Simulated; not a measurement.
Reaction (ligand exchange at the Si–O bond): `NBO[SiH2]Cl` + `C[SeH]` → `C[Se][SiH2]Cl` + `NBO`

Computed with an electronic-structure code on PBE0-D4/def2-TZVP structures; ΔE is electronic, products minus reactants. CCSD(T)/CBS adds triple-zeta CCSD(T) − MP2 to the extrapolated MP2 energy (def2 sets, frozen cores). This one scheme is used for every species. Functionals use def2-TZVPP. HSE06 is defined as in plane-wave codes. For Se outer-core shells are correlated without core-valence functions, which leaves a few kJ/mol of doubt a bond. Scalar relativity is left out up to krypton. One conformer a species, not always the lowest.

CCSD(T)/CBS gives +8.7 kcal/mol.

(1) Another level gave +8.7 kcal/mol. Which?
A. BHLYP-D4/def2-TZVPP
B. BHLYP/def2-TZVPP
C. HSE06-D4/def2-TZVPP
D. r2SCANh/def2-TZVPP

Largest T1 diagnostic among the species: 0.012.

Results:

(1) D. r2SCANh 8.7, HSE06-D4 6.4, BHLYP-D4 10.8, BHLYP 12.2 kcal/mol.

In def2-TZVPP, CCSD(T) changes the Hartree–Fock value by −4.6 kcal/mol (the triples alone add −0.8 kcal/mol) and MP2 changes it by −5.8 kcal/mol. Leaving LDA and LC-ωPBE aside and taking each functional with its dispersion term where it has one, the values, not all of them listed here, spread over 6.2 kcal/mol, from revPBE-D4 to CAM-B3LYP-D4.

CCSD(T)/CBS has its own doubt, a few kJ/mol and more with outer-core shells, so smaller differences from it don't rank the levels.

Wall-clock times of runs on species here (6 to 10 atoms): revPBE-D4/def2-TZVPP single point (4 runs), 1.3 to 3.1 s each; BHLYP-D4/def2-TZVPP single point (4 runs), 1.6 to 4.6 s each; B3LYP-D4/def2-TZVPP single point (4 runs), 2 to 4.5 s each; PBE0-D4/def2-TZVP vibrational analysis (4 runs), 43 s to 3.3 min each. They ran on 2 to 4 threads of Arm Neoverse V1 (where recorded). Some hosts were shared, and the program was a development build.
